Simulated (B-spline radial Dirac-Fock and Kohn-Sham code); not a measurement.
**Ionisation of each subshell: Bi⁴⁺**

System: Bi⁴⁺ in the configuration [Xe] 4f14 5d10 6s1, inside a Watson sphere of charge -4 and radius 2.7 Å (a model of the Madelung potential; inside it an electron's potential energy is raised by 21.3 eV); nuclear rms radius 5.5211 fm (A = 209).

The computed values come from a radial atomic solver: multi-electron Dirac-Fock with separately optimised hole states, Breit and Lamb-shift corrections added in first order. Correlation and solid-state effects are left out. Energies are counted from the vacuum level. Subshells whose hole state is unreliable or did not converge are left out.

All terms are in eV, carry their sign (relaxation lowers the binding energy) and add up to the binding energy; ⟨r⟩ is the mean radius of the orbital in the initial state.

```
subshell  −ε (Koopmans)  relaxation    Gaunt  retardation      QED  binding energy  ⟨r⟩ (bohr)
      1s        91162.3      -94.79  -371.64        35.03  -178.24         90552.7       0.016
      2s        16547.8      -56.39   -42.73         3.16   -27.68         16424.2       0.066
   2p1/2        15870.1      -61.48   -72.97         7.48    -0.96         15742.1       0.054
   2p3/2        13546.9      -57.11   -48.39        10.87    -3.18         13449.1       0.063
      3s         4082.2      -31.11    -7.97         0.55    -6.48          4037.2       0.171
   3p1/2         3777.7      -32.40   -13.91         1.21    -0.40          3732.2       0.162
   3p3/2         3251.0      -29.99    -8.82         2.10    -0.82          3213.5       0.178
   3d3/2         2757.9      -33.26    -6.11         0.57     0.48          2719.5       0.155
   3d5/2         2647.2      -32.43    -4.19         0.62     0.19          2611.4       0.160
      4s          992.0      -12.83    -1.67         0.11    -1.64           976.0       0.377
   4p1/2          858.7      -12.77    -3.01         0.26    -0.07           843.1       0.378
   4p3/2          727.2      -11.42    -1.70         0.47    -0.17           714.4       0.411
   4d3/2          510.3      -11.38    -0.85         0.07     0.13           498.2       0.415
   4d5/2          485.4      -10.95    -0.42         0.08     0.07           474.2       0.426
   4f5/2          202.1      -11.05     0.21        -0.07     0.10           191.3       0.436
   4f7/2          196.5      -10.83     0.39        -0.07     0.08           186.0       0.442
   5p1/2          153.0       -2.82    -0.49         0.04     0.00           149.7       0.895
   5p3/2          127.6       -2.29    -0.24         0.08    -0.02           125.1       0.977
   5d3/2          56.79       -1.61    -0.04         0.00     0.03           55.17       1.176
   5d5/2          53.54       -1.46     0.01         0.00     0.02           52.11       1.214
      6s          33.19       -0.23    -0.04         0.00    -0.06           32.85       1.991
```

For the deepest level, K (1s), the Breit terms make up -0.372 % of the binding energy, QED -0.197 % and orbital relaxation -0.105 %.

Spin-orbit splittings: 2p 2293.0 eV, 3p 518.7 eV, 3d 108.1 eV, 4p 128.7 eV, 4d 24.01 eV, 4f 5.29 eV, 5p 24.59 eV, 5d 3.06 eV.
